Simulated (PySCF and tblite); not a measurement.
Results of a calculation; reference values are marked as such.
Molecule: C7H9N, numbered as in [CH:1]#[C:2][C:3]1=[CH:4][CH2:5][NH:6][CH2:7][CH2:8]1; H are named by their carrier, a and b as at the first point (Å):

```
C1       3.444    0.286   -0.277
C2       2.258    0.119   -0.195
C3       0.856   -0.035   -0.092
C4       0.234   -1.143   -0.497
C5      -1.250   -1.322   -0.386
N6      -1.933   -0.358    0.484
C7      -1.402    0.974    0.178
C8       0.085    1.116    0.502
H1       4.482    0.416   -0.357
H4       0.785   -1.960   -0.940
H5a     -1.475   -2.329   -0.019
H5b     -1.695   -1.243   -1.389
H6      -1.528   -0.552    1.402
H7a     -1.571    1.165   -0.886
H7b     -1.982    1.707    0.749
H8a      0.470    2.060    0.110
H8b      0.235    1.128    1.589
```

The mean out-of-plane torsion at N6 (0° is planar) is held and the rest relaxed at GFN2-xTB. Energies: B3LYP/pcSseg-1 + D3(BJ), IEF-PCM dimethylsulfoxide. Couplings: B3LYP/6-31G* with H pcJ-1 N pcJ-1, gas phase, for ¹H, ¹⁵N. (tblite 0.8, PySCF 2.14.)

(1) How do the most sensitive couplings change along the out-of-plane angle?

(2) Set ³J(H6,H7a) against its H–N–C–H torsion.

## Answers

(1) 
```csv
out-of-plane angle °,"¹J(N6,H6)","³J(H6,H7a)","³J(H5b,H6)","³J(H6,H7b)","³J(N6,H8a)","³J(H5a,H6)","²J(N6,H7b)"
-42,-56.1,13.7,12.8,1.1,-0.9,3.8,-4.2
-26,-82.9,14.3,9.7,4.0,-2.0,6.5,-1.4
0,-105.7,2.8,-1.1,8.1,-5.4,6.1,0.8
26,-82.2,-0.8,2.3,5.9,-7.0,1.9,-0.8
42,-57.5,1.9,6.0,4.2,-5.8,1.2,-2.6
```
Values in Hz.

(2) -166°: 14.3 Hz, -120°: 2.8 Hz, -81°: -0.8 Hz, -60°: 1.9 Hz, 166°: 13.7 Hz.

Cost: the calculation behind this (17 atoms in its input) took 5.3 min of wall time on one thread of Intel Xeon 6975P-C, with a peak memory of 1 GiB. The host was shared with other jobs.
